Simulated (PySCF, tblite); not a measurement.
Isomers of C5H8F3OP. Level: GFN2-xTB in tblite, geometry and Hessian alike; calculated harmonic values, unscaled, isolated species. This tight-binding method is rough: wavenumbers can miss measured ones by several per cent, in bad cases by 10 to 20. Modes of hydrogen on phosphorus can be 10 to 20 % off. One conformer each.

Electronic energies: PBE0/pcSseg-1 single points on the GFN2-xTB geometries (PySCF, gas phase).

| SMILES | electronic energy, lowest = 0 (kcal/mol) |
| --- | --- |
| C/C=C/[P@@](C)(=O)C(F)(F)F | 19.0 |
| O=P1(CCC(F)(F)F)CC1 | 26.9 |
| C=CCP(CO)C(F)(F)F | 49.3 |
| O=[P@@H]1CC[C@H](C(F)(F)F)C1 | 0.0 |
| COCP(C)C(F)=C(F)F | 72.3 |

How do GFN2-xTB zero-point energies change the relative energies?

```
                      SMILES  ZPE (kcal/mol)  of it from modes above 1550 cm⁻¹  electronic (kcal/mol)  with ZPE, lowest = 0 (kcal/mol)  lowest mode (cm⁻¹)  rings
O=[P@@H]1CC[C@H](C(F)(F)F)C1            80.0                              33.1                    0.0                              0.0                  36      1
  C/C=C/[P@@](C)(=O)C(F)(F)F            77.6                              37.0                   19.0                             16.6                  36      0
         O=P1(CCC(F)(F)F)CC1            79.2                              34.6                   26.9                             26.2                  28      1
           C=CCP(CO)C(F)(F)F            77.5                              37.5                   49.3                             46.9                  37      0
           COCP(C)C(F)=C(F)F            77.7                              36.3                   72.3                             70.1                  12      0
```

The zero-point energies span 2.5 kcal/mol, from `C=CCP(CO)C(F)(F)F` to `O=[P@@H]1CC[C@H](C(F)(F)F)C1`. The order is unchanged.

And how do the electronic energies of GFN2-xTB itself compare?

`O=[P@@H]1CC[C@H](C(F)(F)F)C1` 0.0; `C/C=C/[P@@](C)(=O)C(F)(F)F` 28.2; `O=P1(CCC(F)(F)F)CC1` 37.4; `C=CCP(CO)C(F)(F)F` 74.1; `COCP(C)C(F)=C(F)F` 78.9 kcal/mol, lowest = 0. Against the energies above, taken from the same isomer `O=[P@@H]1CC[C@H](C(F)(F)F)C1`, the largest difference is 24.8 kcal/mol.

What do entropy and thermal enthalpy add at 298.15 K and 1 bar (rigid rotor, harmonic oscillator, one conformer each)?

| SMILES | point group | symmetry number | S (cal/(mol K)) | H − H(0) (kcal/mol) | ZPE + H − H(0) − TS (kcal/mol) |
| --- | --- | --- | --- | --- | --- |
| O=[P@@H]1CC[C@H](C(F)(F)F)C1 | C1 | 1 | 100.1 | 6.87 | 57.0 |
| C/C=C/[P@@](C)(=O)C(F)(F)F | C1 | 1 | 112.0 | 8.50 | 52.7 |
| O=P1(CCC(F)(F)F)CC1 | C1 | 1 | 103.2 | 7.35 | 55.8 |
| C=CCP(CO)C(F)(F)F | C1 | 1 | 112.4 | 8.35 | 52.4 |

Not tabulated: `COCP(C)C(F)=C(F)F` (lowest mode only 12 cm⁻¹).

Wall-clock times with 18 atoms in the input, where recorded: PBE0/pcSseg-1 NMR shielding in PySCF (5 runs), 23 s to 1.8 min each. They ran on one thread of various AMD EPYC, Arm Neoverse and Intel Xeon processors (where recorded). The times give a sense of scale. Some hosts were shared with other jobs.
